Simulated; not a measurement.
Reactions of Cl3GeHO (`[OH][Ge]([Cl])([Cl])[Cl]`).

Isolated molecules relaxed with PBE0-D4/def2-TZVP; ΔE leaves out vibrations. CCSD(T)/CBS adds triple-zeta CCSD(T) − MP2 to the extrapolated MP2 energy (def2 sets, frozen cores). This one scheme is used for every species. For Ge outer-core shells are correlated without core-valence functions, which leaves a few kJ/mol of doubt a bond. Scalar relativity is left out up to krypton. One conformer a species, not always the lowest.

```json
{"reaction": "`[OH][Ge]([Cl])([Cl])[Cl]` + H₂O → `[OH][Ge]([OH])([Cl])[Cl]` + HCl", "HF/CBS(def2) (eV)": "0.23", "CCSD(T)/CBS(def2) (eV)": "0.29"}
{"reaction": "`[OH][Ge]([Cl])([Cl])[Cl]` + `FB1N[SiH2]1` → `[F][Ge]([Cl])([Cl])[Cl]` + `OB1N[SiH2]1`", "HF/CBS(def2) (eV)": "-0.04", "CCSD(T)/CBS(def2) (eV)": "-0.01"}
{"reaction": "`[OH][Ge]([Cl])([Cl])[Cl]` + `CNB[SiH3]` → `[SiH3][Ge]([Cl])([Cl])[Cl]` + `CNBO`", "HF/CBS(def2) (eV)": "-1.28", "CCSD(T)/CBS(def2) (eV)": "-1.23"}
{"reaction": "`[OH][Ge]([Cl])([Cl])[Cl]` + `C#[C][Ge]([F])([F])[F]` → `C#[C][Ge]([Cl])([Cl])[Cl]` + `[OH][Ge]([F])([F])[F]`", "HF/CBS(def2) (eV)": "0.02", "CCSD(T)/CBS(def2) (eV)": "0.02"}
{"reaction": "`[OH][Ge]([Cl])([Cl])[Cl]` + H₂S → `[SH][Ge]([Cl])([Cl])[Cl]` + H₂O", "HF/CBS(def2) (eV)": "0.05", "CCSD(T)/CBS(def2) (eV)": "-0.15"}
```

Largest T1 diagnostic: 0.014, for `FB1N[SiH2]1`.

Wall times of runs on species here (2 to 12 atoms): PBE0-D4/def2-TZVP relaxation (15 runs), 0.6 to 43 s each on 2 to 4 threads, plus one NVIDIA H100 GPU for one of the runs; PBE0-D4/def2-TZVP vibrational analysis (15 runs), 0.8 s to 3.5 min each on 2 to 4 threads, plus one NVIDIA H100 GPU for one of the runs. They ran on AMD EPYC 9B45 or Arm Neoverse V1 (where recorded). Some hosts and some GPUs were shared, and the program was a development build.
